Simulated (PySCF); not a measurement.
CH9GeOPSi.
Bonds: C1–Si2, Si2–O3, O3–Ge4, Ge4–P5. Hydrogens: H6, H7, H8 on C1; H9, H10 on Si2; H11, H12 on Ge4; H13, H14 on P5.

All values: wB97X-D/def2-SVPD (PySCF, non-relativistic), on one gas-phase PBE0-D3(BJ)/def2-SVP geometry that isn't relaxed in the solvent. The solvent is an IEF-PCM continuum (Bondi radii, 1.10 Å for H, scaled by 1.2), and excitations are vertical TDDFT with non-equilibrium linear response and a frozen core. Only the electrostatic response of the medium enters. Spin–orbit coupling is left out although an atom past zinc is present.

Gas-phase singlets (H = HOMO, L = LUMO):

| state | E (eV) | λ (nm) | f | leading configurations |
| --- | --- | --- | --- | --- |
| S1 | 6.596 | 188 | 0.026 | H→L+3 53%, H→L+1 30% |
| S2 | 6.677 | 186 | 0.078 | H→L 74%, H→L+2 10% |
| S3 | 6.895 | 180 | 0.014 | H→L+1 51%, H→L+3 18%, H→L+2 13% |
| S4 | 7.031 | 176 | 0.249 | H→L+2 64%, H→L+3 15% |
| S5 | 7.340 | 169 | 0.026 | H-1→L 40%, H-1→L+1 35% |

Problem. Give the list for chloroform (ε = 4.711), n² = 2.09.

Solution. 
| state | E (eV) | λ (nm) | f | leading configurations | change by rank (eV) |
| --- | --- | --- | --- | --- | --- |
| S1 | 6.620 | 187 | 0.160 | H→L 45%, H→L+3 25%, H→L+1 18% | +0.024 |
| S2 | 6.692 | 185 | 0.100 | H→L 39%, H→L+3 34%, H→L+4 8% | +0.015 |
| S3 | 6.933 | 179 | 0.026 | H→L+1 59%, H→L+2 13%, H→L+3 9% | +0.038 |
| S4 | 7.011 | 177 | 0.286 | H→L+2 66%, H→L+3 18% | -0.020 |
| S5 | 7.342 | 169 | 0.027 | H-1→L 44%, H-1→L+1 34% | +0.002 |

Problem. How does the list change in tetrahydrofuran (ε = 7.426)?

Solution. 
```tsv
state	E (eV)	λ (nm)	f	leading configurations	change by rank (eV)
S1	6.633	187	0.165	H→L 49%, H→L+3 23%, H→L+1 16%	+0.037
S2	6.711	185	0.090	H→L+3 37%, H→L 35%, H→L+4 9%	+0.034
S3	6.944	179	0.029	H→L+1 60%, H→L+2 13%	+0.049
S4	7.028	176	0.280	H→L+2 65%, H→L+3 19%	-0.003
S5	7.345	169	0.027	H-1→L 45%, H-1→L+1 34%	+0.005
```

Problem. How do the frontier levels move from gas to tetrahydrofuran?

Solution. 
```tsv
orbital	gas (eV)	solvent (eV)	change (eV)	Löwdin shares, gas	Löwdin shares, solvent
LUMO+2	1.98	2.13	+0.15	P5 24 %, Ge4 22 %, H13 12 %, H11 9 %	P5 25 %, Ge4 19 %, H13 13 %, H11 8 %
LUMO+1	1.74	1.88	+0.14	Ge4 28 %, P5 16 %, Si2 12 %, O3 8 %	Ge4 30 %, Si2 14 %, P5 13 %, O3 10 %
LUMO	1.40	1.55	+0.15	Ge4 30 %, P5 29 %, H12 10 %, H11 9 %	P5 30 %, Ge4 28 %, H12 10 %, H11 9 %
HOMO	-9.38	-9.29	+0.09	P5 53 %, O3 17 %, Ge4 12 %, H13 5 %	P5 54 %, O3 16 %, Ge4 12 %, H13 5 %
HOMO-1	-10.22	-10.14	+0.08	O3 33 %, C1 20 %, Si2 14 %, Ge4 7 %	O3 31 %, C1 20 %, Si2 14 %, Ge4 7 %
HOMO-2	-10.56	-10.51	+0.05	Si2 20 %, O3 18 %, P5 18 %, H10 14 %	P5 20 %, Si2 18 %, O3 17 %, H10 12 %
HOMO-3	-11.16	-11.03	+0.13	P5 29 %, Ge4 18 %, Si2 9 %, H11 7 %	P5 26 %, Ge4 17 %, Si2 12 %, H10 8 %
```

The HOMO–LUMO gap goes from 10.77 to 10.84 eV.

The run took about 90 s of CPU time (one thread, shared machine). This is the whole response run at wB97X-D/def2-SVPD in tetrahydrofuran, SCF included.

The values belong to the conformer `[CH3:1][SiH2:2][O:3][GeH2:4][PH2:5]`: C1–Si2–O3–Ge4 -57°, Si2–O3–Ge4–P5 -55°, H–P5–Ge4–O3 53°, H–P5–Ge4–O3 -41°.
